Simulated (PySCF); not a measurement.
Computed XPS line lists of a few unrelated compounds.

Method used: PySCF, delta-SCF UKS SCAN, pcX-2 on the ionised atom, pcseg-1 elsewhere, spin-free X2C. Geometries: PBE0-D3(BJ)/def2-SVP; isolated species, one conformer each.

Line lists (1s up to Mg, 2p3/2 beyond, nothing for Se; areas count atoms within a level, one atom standing for each set equivalent by bonding):
1. F 1s: 692.36 eV; Si 2p3/2: 108.28 eV; P 2p3/2: 136.79 eV
2. B 1s: 193.15 eV; C 1s: 291.24 eV; P 2p3/2: 137.47 eV
3. C 1s: 289.37 (area 2), 289.86 (area 1), 290.15 (area 2), 290.76 (area 1) eV; N 1s: 405.74 eV; Si 2p3/2: 106.58 eV

Structures:
A. `[BH3-][PH+](C)C`
B. `c1ccn(C2[SiH2]C[SiH2]2)c1`
C. `F[Si@H](P)[SeH]`

Q: Which list belongs to which compound?

A: 
- 1 = C: no other candidate has this set of levels. F 1s: 692.36 silicon-bound fluorine; Si 2p3/2: 108.28 fluorine-bound silicon; P 2p3/2: 136.79 three-coordinate phosphorus.
- 2 = A: no other candidate has this set of levels. B 1s: 193.15 four-coordinate boron; C 1s: 291.24 sp3 carbon bound to phosphorus (×2); P 2p3/2: 137.47 phosphorus bonded to B, 2 C and H.
- 3 = B: no other candidate has this set of levels. C 1s: 289.37 aromatic CH carbon (×2), 289.86 sp3 carbon bound to silicon, 290.15 aromatic CH next to a ring nitrogen (×2), 290.76 sp3 carbon bound to nitrogen; N 1s: 405.74 pyrrole-type nitrogen; Si 2p3/2: 106.58 SiH2 silicon (×2).

The 2p values add to the ΔSCF energy of one spin-free hole a correction within the shell (spin–orbit coupling, ligand field).

Timing: 3 timed runs behind this (inputs of 8 to 20 atoms) took 22 to 94 s of wall time each, on one thread of AMD EPYC 9R45 or Arm Neoverse V1 (where recorded). Some hosts were shared, so the times are rough.
